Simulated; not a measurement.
Two members of one family ([(RSn)12O14(OH)6]2+, R = Me) that differ in charge, which shifts all levels, computed with an electronic-structure code in the gas phase; def2 core potentials for Sn, no spin–orbit coupling. The structures are stationary points that may keep the symmetry of their start.

First: [(RSn)12O14(OH)6]2+, R = Me (singlet, charge 2, PBE-D4/def2-SVP geometry).

Cartesian coordinates in Å:
```
Sn 1.844 2.690 1.255
Sn -0.666 3.296 -0.978
Sn 2.213 1.804 -2.020
Sn -3.070 0.977 -0.621
Sn 1.709 -1.500 -2.348
Sn 1.089 -0.030 3.072
Sn 3.049 -0.980 0.609
Sn -1.723 1.504 2.334
Sn -1.101 0.043 -3.091
Sn -1.864 -2.677 -1.272
Sn 0.645 -3.298 0.959
Sn -2.238 -1.797 1.997
O 0.811 1.867 -0.416
O 2.575 0.716 1.727
O 0.316 1.894 2.548
O -1.994 2.459 0.499
O -1.698 1.756 -2.060
O 2.920 -0.098 -1.276
O 0.955 0.379 -3.016
O -2.922 0.102 1.265
O -2.578 -0.710 -1.745
O 1.976 -2.454 -0.511
O -0.330 -1.890 -2.565
O 1.680 -1.756 2.056
O -0.966 -0.380 3.015
O -0.826 -1.862 0.403
O 0.545 4.277 0.544
O 3.207 2.896 -0.423
O 0.806 3.367 -2.591
O -0.563 -4.271 -0.559
O -3.314 -2.752 0.359
O -0.913 -3.456 2.464
C 2.963 3.823 2.699
C -1.826 5.006 -1.571
C 3.678 2.133 -3.558
C -5.077 1.600 -1.016
C 2.830 -2.488 -3.879
C 1.810 -0.059 5.086
C 5.051 -1.617 1.011
C -2.841 2.488 3.871
C -1.813 0.081 -5.106
C -2.975 -3.831 -2.705
C 1.822 -4.993 1.563
C -3.686 -2.130 3.551
H 0.244 5.027 1.090
H 4.173 3.007 -0.340
H 1.129 4.224 -2.927
H -0.260 -5.022 -1.104
H -3.833 -3.564 0.519
H -0.788 -3.837 3.353
H 3.264 4.788 2.249
H 2.319 3.993 3.582
H 3.854 3.238 2.987
H -2.235 4.812 -2.579
H -2.648 5.136 -0.842
H -1.181 5.904 -1.583
H 4.536 1.461 -3.370
H 3.210 1.895 -4.531
H 4.007 3.188 -3.538
H -5.176 1.802 -2.099
H -5.761 0.787 -0.710
H -5.279 2.516 -0.432
H 3.516 -3.212 -3.402
H 2.122 -3.008 -4.550
H 3.403 -1.726 -4.440
H 1.016 0.327 5.753
H 2.067 -1.100 5.352
H 2.708 0.583 5.142
H 5.152 -1.798 2.096
H 5.239 -2.548 0.446
H 5.748 -0.824 0.685
H -3.508 3.233 3.397
H -3.434 1.729 4.413
H -2.131 2.985 4.557
H -1.069 -0.414 -5.755
H -2.780 -0.454 -5.144
H -1.946 1.137 -5.406
H -3.230 -4.815 -2.271
H -3.895 -3.272 -2.956
H -2.346 -3.962 -3.605
H 2.247 -4.788 2.562
H 1.175 -5.889 1.594
H 2.636 -5.130 0.827
H -4.593 -1.548 3.303
H -3.926 -3.208 3.610
H -3.254 -1.782 4.507
```

```
             level  HOMO (eV)  LUMO (eV)  gap (eV)
   PBE-D4/def2-SVP     -10.98      -7.44      3.54
r2SCAN-D4/def2-SVP     -11.30      -7.30      4.00
  PBE0-D4/def2-SVP     -12.29      -6.69      5.59
```

Second: [(RSn)12O14(OH)6]2+, R = Me, R lost from a six-coordinate Sn, charge 1 (singlet, charge 1, PBE-D4/def2-SVP geometry).

Cartesian coordinates in Å:
```
Sn -0.745 -3.780 -1.484
Sn -2.795 -2.149 0.867
Sn 0.293 -3.131 1.811
Sn -2.834 1.205 0.508
Sn 2.290 -0.425 2.078
Sn 0.639 -1.108 -3.230
Sn 2.773 -1.791 -0.874
Sn -2.369 -0.156 -2.447
Sn -0.720 0.536 2.906
Sn 0.625 2.951 1.030
Sn 2.736 1.544 -1.247
Sn -0.377 2.533 -2.202
O -0.797 -2.283 0.225
O 1.250 -2.650 -1.942
O -1.254 -1.855 -2.712
O -3.190 -0.576 -0.571
O -2.371 -0.276 1.959
O 2.132 -2.266 1.057
O 0.444 -1.171 2.817
O -2.197 1.737 -1.399
O -1.282 2.124 1.584
O 3.129 0.045 0.232
O 1.184 1.342 2.341
O 2.343 -0.250 -2.318
O -0.518 0.659 -3.194
O 0.707 1.622 -0.614
O -2.960 -3.601 -0.653
O 0.432 -4.676 0.380
O -1.808 -3.365 2.407
O 2.650 3.130 0.263
O -0.248 4.051 -0.630
O 1.725 2.768 -2.750
C -4.781 -2.285 1.708
C 1.132 -4.153 3.520
C -4.666 2.212 0.981
C 3.812 -0.492 3.584
C 1.152 -1.483 -5.279
C 4.691 -2.682 -1.226
C -3.950 0.073 -3.877
C -1.171 1.072 4.931
C 0.706 4.580 2.436
C 4.751 1.950 -1.891
C -1.195 3.832 -3.714
H -3.642 -4.292 -0.571
H 0.372 -5.596 0.703
H -2.074 -3.310 3.344
H 3.407 3.323 0.846
H -0.944 4.722 -0.499
H 1.982 2.676 -3.687
H -4.822 -1.669 2.626
H -5.498 -1.897 0.959
H -5.014 -3.340 1.944
H 2.218 -4.269 3.346
H 0.956 -3.541 4.424
H 0.659 -5.147 3.632
H -4.720 2.362 2.074
H -4.685 3.184 0.457
H -5.505 1.580 0.638
H 4.800 -0.455 3.091
H 3.684 0.375 4.257
H 3.702 -1.436 4.150
H 0.421 -0.968 -5.928
H 2.171 -1.096 -5.461
H 1.122 -2.574 -5.455
H 4.935 -2.587 -2.300
H 5.441 -2.153 -0.611
H 4.638 -3.749 -0.939
H -4.901 0.206 -3.330
H -3.737 0.959 -4.503
H -3.992 -0.837 -4.503
H -0.321 0.785 5.576
H -1.335 2.164 4.975
H -2.087 0.539 5.243
H 1.181 5.452 1.952
H -0.327 4.824 2.748
H 1.297 4.254 3.313
H 4.938 1.386 -2.823
H 4.861 3.036 -2.067
H 5.446 1.611 -1.101
H -2.257 4.021 -3.473
H -0.624 4.779 -3.726
H -1.116 3.321 -4.691
```

**Question.** Estimate how these quantities change from the first to the second (second minus first).

**Answer.** 
| level | Δ HOMO (eV) | Δ LUMO (eV) | Δ gap (eV) |
| --- | --- | --- | --- |
| PBE-D4/def2-SVP | 3.93 | 2.65 | -1.28 |
| r2SCAN-D4/def2-SVP | 4.06 | 2.64 | -1.42 |
| PBE0-D4/def2-SVP | 4.26 | 2.64 | -1.62 |

Wall times with 82 to 86 atoms in the input: r2SCAN-D4/def2-SVP single point (2 runs), 6.5 to 8 s each; PBE-D4/def2-SVP single point (4 runs), 7.5 to 10 s each; PBE0-D4/def2-SVP single point (6 runs), 8.5 to 66 s each; PBE-D4/def2-SVP relaxation (2 runs), 1.9 to 2.9 min each. They ran on one NVIDIA H100 GPU, with 11 threads of AMD EPYC 7R13. Launch command of the longest: `dft run in.yaml --threads 11 --pin off --events-out ev --progress --plain --max-ram 166912MiB --backend cuda --devices 0, --max-vram 75GiB`. The times give a sense of scale, and aren't a controlled comparison. The hosts were shared with other jobs. The program was a development build.
